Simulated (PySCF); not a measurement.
In(H)2(Me)(PH3) (CH₈InP), SMILES P.[CH3][InH2] (of its parts, which are bonded in the computed structure), neutral, multiplicity 1.

The structure is a stationary point at B3LYP-D3(BJ)/def2-SVP. The structure was generated by enumeration; whether it is a known compound was not checked. The def2 effective core potentials stand for the cores of In; spin–orbit coupling is left out.

These are C-PCM-B3LYP/def2-SVP in PySCF values and carry that method's errors.

The values are the electrostatic part of the solvation free energy, E(continuum) − E(gas) at the gas-phase geometry, in a cavity of scaled van der Waals radii (PySCF's table); cavitation and dispersion terms are not included. A continuum can't describe solvent molecules that bind to the metal. In vacuum the orbital gap is 6.34 eV. The dipole moment in vacuum is 3.51 D.

```csv
solvent,ε,ΔG(elec) (kcal/mol),dipole (D),gap (eV)
water,78.36,-5.4,4.53,6.66
methanol,32.61,-5.3,4.50,6.65
chlorobenzene,5.70,-4.4,4.32,6.61
```
